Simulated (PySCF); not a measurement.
Screening by computed properties: pick the candidate that meets the target.

All species are isolated and taken at one optimised geometry, non-relativistic unless stated. Electronic properties by PySCF.

Dipoles, sizes and rotational constants follow the conformer. The torsions of the flexible species, by atom-mapped SMILES:
- `[CH3:1][C:2]1=[CH:3][P@@H+:4]1[CH:5]([CH3:6])[CH3:7]`: C3–P4–C5–C6 90°
- `[O:1]=[C:2]([Cl:3])/[CH:4]=[C:5](/[F:6])[Cl:7]`: O1–C2–C4–C5 0°
- `[CH3:1][CH2:2][C@@H:3]1[CH2:4][CH2:5][S:6]1`: C1–C2–C3–C4 -73°
- `[CH:1]#[C:2][CH2:3][P@@H+:4]([CH3:5])[CH2:6][CH3:7]`: C2–C3–P4–C5 -62°, C3–P4–C6–C7 -179°
- `[CH2:1]=[CH:2][C@@H:3]1[CH2:4][PH2+:5][C@@H:6]1[CH3:7]`: C1–C2–C3–C4 -134°
- `[CH3:1][CH2:2][CH2:3][C@@H:4]1[CH2:5][S:6]1`: C1–C2–C3–C4 -179°, C2–C3–C4–C5 154°

Problem. Wanted: HOMO–LUMO gap below 8 eV (CAM-B3LYP/def2-SVPD) and electronic spatial extent ⟨r²⟩ about the centre of nuclear charge above 1200 bohr² (CAM-B3LYP/def2-SVPD), at GFN2-xTB geometries. Which candidate meets both?
A. `CC1=C[P@@H+]1C(C)C`
B. `[C-]#[N+]CC#C`
C. `O=C(Cl)/C=C(/F)Cl`
D. `C[C@H]1[SiH2]C=C1C#CC#N`

Solution. D. Computed values:
| species | HOMO–LUMO gap | electronic spatial extent ⟨r²⟩ about the centre of nuclear charge |
| --- | --- | --- |
| C[C@H]1[SiH2]C=C1C#CC#N | 7.48 eV | 1989 bohr² |
| O=C(Cl)/C=C(/F)Cl | 8.41 eV | 1267 bohr² |
| CC1=C[P@@H+]1C(C)C | 10.10 eV | 1106 bohr² |
| [C-]#[N+]CC#C | 10.88 eV | 419 bohr² |

Problem. Wanted: static isotropic polarisability between 74 au and 80 au (CAM-B3LYP/def2-SVPD) and lowest triplet excitation (Tamm–Dancoff) below 5 eV (TDA CAM-B3LYP/def2-SVPD), at GFN2-xTB geometries. Which candidate meets both?
A. `C(C#CC1[C@H]([SiH2]C=1)C)#N`
B. `CC[C@@H]1CCS1`
C. `O=C(Cl)/C=C(/F)Cl`
D. `CC1=C[P@@H+]1C(C)C`
E. `C#CC[P@@H+](C)CC`

Solution. B. Computed values:
```csv
species,static isotropic polarisability,lowest triplet excitation (Tamm–Dancoff)
O=C(Cl)/C=C(/F)Cl,70.7 au,3.48 eV
CC[C@@H]1CCS1,78.2 au,4.09 eV
C#CC[P@@H+](C)CC,85.5 au,5.40 eV
CC1=C[P@@H+]1C(C)C,87.4 au,4.80 eV
C(C#CC1[C@H]([SiH2]C=1)C)#N,122.3 au,2.97 eV
```

Problem. Wanted: smallest rotational constant below 1 GHz (GFN2-xTB) and HOMO energy above -9.4 eV (CAM-B3LYP/def2-SVPD), at GFN2-xTB geometries. Which candidate meets both?
A. `C([C@H]1SCC1)C`
B. `C[C@H]1[SiH2]C=C1C#CC#N`
C. `CC1=C[P@@H+]1C(C)C`
D. `O=C(Cl)/C=C(/F)Cl`
E. `C=C[C@@H]1C[PH2+][C@@H]1C`
F. `C(C)C[C@@H]1CS1`

Solution. B. Computed values:
| species | smallest rotational constant | HOMO energy |
| --- | --- | --- |
| C[C@H]1[SiH2]C=C1C#CC#N | 0.531 GHz | -8.84 eV |
| O=C(Cl)/C=C(/F)Cl | 0.768 GHz | -9.93 eV |
| CC1=C[P@@H+]1C(C)C | 1.178 GHz | -14.42 eV |
| C(C)C[C@@H]1CS1 | 1.261 GHz | -7.84 eV |
| C=C[C@@H]1C[PH2+][C@@H]1C | 1.319 GHz | -12.90 eV |
| C([C@H]1SCC1)C | 1.538 GHz | -7.57 eV |

Time and hardware: 8 timed runs behind this (TDDFT CAM-B3LYP/def2-SVPD; inputs of 8 to 19 atoms) took 7.7 s to 2.1 min of wall time each (median 63 s), on one thread of Arm Neoverse N1 or Arm Neoverse V1 (where recorded). Some hosts were shared with other jobs, which can slow a run.
